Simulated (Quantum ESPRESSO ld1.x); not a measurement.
Species: U XXIX. Configuration: [Kr] 4d10 4f14 5s2 5p2. Method: scalar-relativistic Kohn-Sham, LDA (Slater exchange, Perdew-Zunger correlation), spin-polarised, spherical densities, point nucleus; open shells are filled with parallel spins first; computed with ld1.x of Quantum ESPRESSO 7.5.

Unscreened Slater integrals over Kohn-Sham orbitals (cm^-1). They are taken over the spin-up orbitals.

integral    value
F0(5p,5p)  292680
F2(5p,5p)  157800
F0(5p,5s)  303920
G1(5p,5s)  202970
F0(5p,4f)  356420
F2(5p,4f)  118900
G2(5p,4f)   36857
G4(5p,4f)   34548
F0(5p,4d)  355030
F2(5p,4d)  121510
G1(5p,4d)   34528
G3(5p,4d)   35316
F0(5s,5s)  317390
F0(5s,4f)  379930
G3(5s,4f)   44967
F0(5s,4d)  378310
G2(5s,4d)   45428
F0(4f,4f)  579670
F2(4f,4f)  301360
F4(4f,4f)  195180
F6(4f,4f)  142310
F0(4f,4d)  565090
F2(4f,4d)  281770
F4(4f,4d)  182850
G1(4f,4d)  305890
G3(4f,4d)  204690
G5(4f,4d)  148470
F0(4d,4d)  559390
F2(4d,4d)  285380
F4(4d,4d)  192910

Derived for the open shells (J is the average intra-shell exchange parameter used in DFT+U). 5p: J = F2/5 = 31560 cm^-1.

Timing: the calculation behind this took 0.87 s (wall time) on one thread (processor not recorded).
